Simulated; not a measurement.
The numbers below are computed, except where a source is named.
Species: the cadmium ion Cd2+. Configuration: [Ar] 3d10 4s1 4p6 4d10 5s1 (not the ground configuration).

Level of theory: Dirac Kohn-Sham, LDA (Slater exchange, VWN5 correlation), spin-unpolarised, spherical densities, finite nucleus; Fermi nuclear charge, rms radius 4.6087 fm (a radial shooting solver on a logarithmic mesh with Libxc functionals).

Energy parts (hartree):
part                        energy
total                  -5586.00465
kinetic                 5855.30307
electron-nucleus      -13513.57572
Hartree                 2220.87760
exchange-correlation    -148.60960

Orbitals (lengths in bohr, moments of r in powers of bohr; <r^-3> diverges for s and p1/2):
\begin{tabular}{lrrrrr}
orbital & occ. & eigenvalue (hartree) & <r> & <r^-3> & <1/r> \\ \hline
1s1/2 & 2 & -974.0596 & 0.03043 & - & 50.59 \\
2s1/2 & 2 & -145.4877 & 0.1314 & - & 11.68 \\
2p1/2 & 2 & -135.6015 & 0.1113 & - & 11.67 \\
2p3/2 & 4 & -128.5379 & 0.1164 & 3748 & 10.93 \\
3s1/2 & 2 & -27.94086 & 0.3586 & - & 4.099 \\
3p1/2 & 2 & -23.97128 & 0.3497 & - & 4.009 \\
3p3/2 & 4 & -22.70934 & 0.3608 & 681.2 & 3.829 \\
3d3/2 & 4 & -15.65293 & 0.3327 & 105.6 & 3.671 \\
3d5/2 & 6 & -15.39619 & 0.3363 & 99.11 & 3.624 \\
4s1/2 & 1 & -4.84829 & 0.8722 & - & 1.599 \\
4p1/2 & 2 & -3.56061 & 0.9275 & - & 1.482 \\
4p3/2 & 4 & -3.33792 & 0.9575 & 120.1 & 1.424 \\
4d3/2 & 4 & -1.34631 & 1.191 & 12.27 & 1.125 \\
4d5/2 & 6 & -1.31721 & 1.205 & 11.39 & 1.110 \\
5s1/2 & 1 & -0.87221 & 2.361 & - & 0.5463 \\
\end{tabular}

The highest occupied level is 5s1/2 at -23.734 eV. The density falls to 0.001 e/bohr^3 at r = 3.59 bohr. Summed over all electrons, <r^2> = 33.08 bohr^2, which gives a Langevin (diamagnetic) susceptibility term of -26.2 x 10^-6 cm^3/mol. The electron density at the nucleus is 1.586e+05 e/bohr^3.

Timing: the calculation behind this took 0.15 s of wall time on one thread (processor not recorded).
